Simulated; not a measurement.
The numbers below are computed, except where a source is named.
Pa LXXVII, 15 electrons, occupied as [Ne] 3s2 3p3. Level of theory: scalar-relativistic Kohn-Sham, BLYP, spin-polarised, spherical densities, finite nucleus; open shells are filled with parallel spins first (spin-orbit coupling, left out, can overturn this in heavy ions); Fermi nuclear charge, rms radius 5.6995 fm (a radial shooting solver on a logarithmic mesh with Libxc functionals). Some entries of the table are withheld. Estimate them.

orbital,occ.,eigenvalue (Ry),<r^2> (bohr^2)
1s up,1,-8815.411,0.0002699
1s down,1,-8814.294,0.0002698
2s up,1,-2042.528,0.003959
2s down,1,-2041.716,0.003956
2p up,3,-1789.060,0.003489
2p down,3,-1787.935,0.003487
3s up,1,-820.5046,0.02259
3s down,1,-817.0412,0.02262
3p up,3,-747.3710,(1)
3p down,0,-743.9445,(2)
3d up,0,-696.5372,0.01828
3d down,0,-693.6780,0.01826
4s up,0,(3),0.07871
4s down,0,(4),0.07994

Answer. 
(1) 3p up <r^2> (bohr^2): 0.02318
(2) 3p down <r^2> (bohr^2): 0.02323
(3) 4s up eigenvalue (Ry): -434.8432
(4) 4s down eigenvalue (Ry): -434.6723

The run behind this took 0.13 s of wall time on one thread (processor not recorded).
